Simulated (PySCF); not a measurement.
**Computed properties of C4H5NSi, SMILES N#CC1=CC[SiH2]1**

C4H5NSi, SMILES N#CC1=CC[SiH2]1. Coordinates come from a B3LYP-D3(BJ)/def2-SVP optimisation. The structure was generated by enumeration, and PubChem lists no compound with its InChIKey, so it may never have been made. The values are those of a single conformer. All values are computed for the isolated molecule unless a solvent is named; none is compared with measurement here.

**Structure.** The optimised structure has Cs symmetry. All 27 harmonic modes at B3LYP-D3(BJ)/def2-SVP (PySCF) are real, so it is a minimum. With heavy atoms numbered as in [N:1]#[C:2][C:3]1=[CH:4][CH2:5][SiH2:6]1, the shortest bond between them is N1–C2 at 1.163 Å and the longest C5–Si6 at 1.918 Å.

**Vibrations.** The strongest infrared lines (harmonic, unscaled, degenerate partners summed) lie at 965 cm⁻¹ (133 km/mol, H 92 %), 2240 cm⁻¹ (112 km/mol, H 96 %), 2230 cm⁻¹ (110 km/mol, H 98 %). The softest mode is at 159 cm⁻¹ and the zero-point energy is 46.8 kcal/mol.

**Electronic structure.** HF/def2-TZVP (PySCF) places the frontier levels at -10.37 and 2.18 eV, a gap of 12.55 eV, and gives a dipole moment of 5.16 D and a mean polarisability of 71.7 bohr³. PBE/def2-TZVP (PySCF) at the same geometry gives -6.99 and -2.64 eV, so its gap is 8.20 eV narrower. An orbital gap is neither the optical nor the fundamental gap.

**Excitations.** TDA-B3LYP/def2-SVPD (PySCF) has S1 at 5.37 eV (231 nm, f = 0.001, dark); the most intense of the 10 singlets computed lies at 6.01 eV (f = 0.20). T1 (TDA) is at 3.60 eV, 1.77 eV under S1. TDA-PBE/def2-SVPD (PySCF) puts S1 at 5.02 eV. No vertical singlet excitation falls in the visible range (under 3.1 eV).

**NMR.** GIAO shifts at PBE0/pcSseg-1 (PySCF) (non-relativistic, atoms alike by connectivity averaged): ¹³C from 19.7 to 180.8 ppm against TMS; ¹H from 2.2 to 7.8 ppm against TMS; ²⁹Si at -20.6 ppm against TMS.
